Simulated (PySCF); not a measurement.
isobutene (C4H8), singlet, geometry from GFN2-xTB; PySCF with MP2/STO-3G.

Starting point, a job that works:

PySCF was given this input:
```python
from pyscf import gto, scf, mp

mol = gto.M(
    atom='''
C    -0.00358310   -0.00726810    1.44953113
C    -0.00031404   -0.00063701    0.12704302
H    -0.00279626    0.90390212    2.02374365
H    -0.00718605   -0.92415062    2.01456675
C     0.00471228    1.26727735   -0.67219236
H     0.00522655    2.14004904   -0.02485143
H     0.88583506    1.30548006   -1.31233657
H    -0.87305594    1.30972549   -1.31666310
C    -0.00135772   -1.26047284   -0.68488177
H    -0.00505058   -2.13969210   -0.04633590
H    -0.87930414   -1.29223249   -1.32972503
H     0.87958687   -1.29647792   -1.32539850
''',
    basis='sto-3g',
    verbose=4,
)

mf = scf.RHF(mol)
mf.kernel()

pt = mp.MP2(mf)
pt.kernel()
print('E(MP2) = %.10f' % pt.e_tot)
```

It converges to -154.46720 Eh.

Edit:
```diff
 mf = scf.RHF(mol)
-mf.kernel()
```

Q: What happens when this is run?

A: The SCF wasn't run ahead of the correlated step. The program accepts it and gives the same energy as the correct input, -154.46720 Eh, so here the slip does no harm.

Edit:
```diff
 mf = scf.RHF(mol)
+mf.max_cycle = 2
 mf.kernel()
```

Q: What happens when this is run?

A: max_cycle is too small for the SCF. The run doesn't converge: `SCF not converged.`.

Edit:
```diff
     basis='sto-3g',
+    unit='Bohr',
 )
```

Q: What does the program do after this edit?

A: unit='Bohr' was typed over coordinates in ångström. The run ends without an error, but with the wrong result: -143.58428 Eh against -154.46720 Eh for the correct input (10.88 Eh). Signs: nuclear repulsion 227.58 Eh in place of 120.43 Eh; MP2 correlation energy -0.1035 Eh in place of -0.2227 Eh.

Edit:
```diff
-H     0.00522655    2.14004904   -0.02485143
+Hh     0.00522655    2.14004904   -0.02485143
```

Q: What does the program do after this edit?

A: The element symbol of atom 6 was typed as Hh. The program stops before any SCF cycle: `RuntimeError: Unsupported atom symbol HH`.
